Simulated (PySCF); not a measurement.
**From a computed spectrum to the compound**

A species of 9 atoms with charge -1 has these harmonic modes (PBE, small Gaussian bases with core potentials, PySCF 2.14.0):

```
cm⁻¹  km/mol  symmetry
  42    30.2         e
  42    30.2         e
 110     6.8         e
 110     6.8         e
 120     0.0        b1
 290     0.0        a1
 348     2.5         e
 348     2.5         e
 356   192.7        b2
 647     1.5         e
 647     1.5         e
 706   170.1        b2
 737     0.0        a1
 801    13.7         e
 801    13.7         e
 940   186.4        b2
 943     0.0        a1
1083   391.3         e
1083   391.3         e
1761  1525.2        b2
1777     0.0        a1
```

(1) Which species is it, and in which structure?

Answers

(1) [Dy(CO3)2]− (singlet in the valence; each metal's 4f electrons, 9 of them, lie in its core potential, out of spins and levels):
```xyz
9

Dy    0.0000    0.0000    0.0000
O     0.8004    0.8004    1.8646
O    -0.8004   -0.8004    1.8646
C     0.0000    0.0000    2.6315
O     0.0000    0.0000    3.8533
O     0.8004   -0.8004   -1.8646
O    -0.8004    0.8004   -1.8646
C     0.0000    0.0000   -2.6315
O     0.0000    0.0000   -3.8533
```
Ideal gas at 298.15 K and 1 bar: S = 419.1 J/(mol K), Cp = 127.3 J/(mol K), H − H(0 K) = 26.0 kJ/mol (rigid rotor, harmonic modes, spin degeneracy alone, that of the 4f electrons in the core included; the modes under 60 cm⁻¹ make these uncertain). An lcecp potential fixes the number of 4f electrons, so in runs with it no electron can move into or out of that shell.
 Other answers can fit too; this one was computed.

Cost: the PySCF run behind this (9 atoms in its input) took 67 s on 4 threads of Arm Neoverse V2. The host was shared, so the time is rough.
